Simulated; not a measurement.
Basis sets compared for cis-[CoCl2(en)2]+ (C4H16Cl2CoN4⁺). Charge 1, multiplicity 1. Geometry PBE-D4/def2-SVP. The program on 2 threads of AMD EPYC 7R13 on a shared host and a share (18 GiB) of an NVIDIA H100 80GB HBM3; times are rough, and most runs start from earlier orbitals.

```xyz
27

C     2.0923    1.4302    0.4338
C     1.9725    1.3408   -1.0808
C    -2.2439   -0.6665    1.1735
C    -2.5337   -0.3337   -0.2831
Cl    1.9117   -1.8185    0.9516
Cl   -0.2363   -2.3431   -1.5235
Co    0.2788   -0.6926   -0.0952
N     0.8534    0.8525    1.0396
N     1.5991   -0.0550   -1.3923
N    -0.9922   -1.4525    1.1851
N    -1.2979    0.2513   -0.8880
H     0.1482    1.5896    1.1961
H     1.0971    0.4556    1.9616
H     2.2741    2.4688    0.7764
H     2.9320    0.7939    0.7768
H     1.1765    2.0145   -1.4632
H     2.9197    1.6445   -1.5746
H     2.3867   -0.7046   -1.2120
H     1.3133   -0.2044   -2.3718
H    -1.1376   -2.3980    0.7856
H    -0.5911   -1.5892    2.1253
H    -3.0919   -1.2167    1.6335
H    -2.0898    0.2544    1.7751
H    -2.7413   -1.2677   -0.8418
H    -3.4059    0.3424   -0.3900
H    -1.3035    1.2797   -0.8020
H    -1.2904    0.0243   -1.8956
```

Single mean-field runs in def2-TZVP are fitted with def2-universal-jkfit. The restricted singlet is unstable towards broken spin symmetry in Hartree–Fock (as tested in another run); at PBE-D4/def2-SVP, PBE-D4/def2-TZVP, PBE0-D4/def2-SVP, PBE0-D4/def2-TZVP this wasn't settled. No other spin state of charge 1 was run. Another isomer (singlet) lies 0.66 eV lower at PBE0-D4/def2-TZVP; other spin states weren't run for this one.

| level | functions | energy (Eh) | HOMO (eV) | LUMO (eV) | wall time |
| --- | --- | --- | --- | --- | --- |
| PBE-D4/def2-SVP | 259 | -2682.4107 | -8.68 | -6.76 | 3.1 s |
| PBE0-D4/def2-SVP | 259 | -2682.5086 | -10.63 | -5.75 | 3.5 s |

Task: Estimate the rows for PBE-D4/def2-TZVP (with forces), PBE0-D4/def2-TZVP.

Result: 
```json
{"level": "PBE-D4/def2-TZVP (with forces)", "functions": "463", "energy (Eh)": "-2683.3375", "HOMO (eV)": "-8.94", "LUMO (eV)": "-6.98", "wall time": "4 s"}
{"level": "PBE0-D4/def2-TZVP", "functions": "463", "energy (Eh)": "-2683.4164", "HOMO (eV)": "-10.84", "LUMO (eV)": "-5.88", "wall time": "4 s"}
```
